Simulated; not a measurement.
Results of a calculation; reference values are marked as such.
Q: Level of theory: scalar-relativistic Kohn-Sham, PBE, spin-polarised, spherical densities, finite nucleus; open shells are filled with parallel spins first (spin-orbit coupling, left out, can overturn this in heavy ions); Fermi nuclear charge, rms radius of each element as measured or else 0.836 A^(1/3) + 0.57 fm (a radial shooting solver on a logarithmic mesh with Libxc functionals). Each species is in its NIST ground configuration. Rank K4+, Fr4+, Cs4+, Rb4+ by Delta-SCF ionisation energy (eV), largest first.

A: K4+ 81.980, Rb4+ 69.146, Cs4+ 57.925, Fr4+ 53.814.

Timing: 8 timed runs behind this took 0.11 to 0.32 s of wall time each (median 0.2 s), on one thread (processor not recorded).
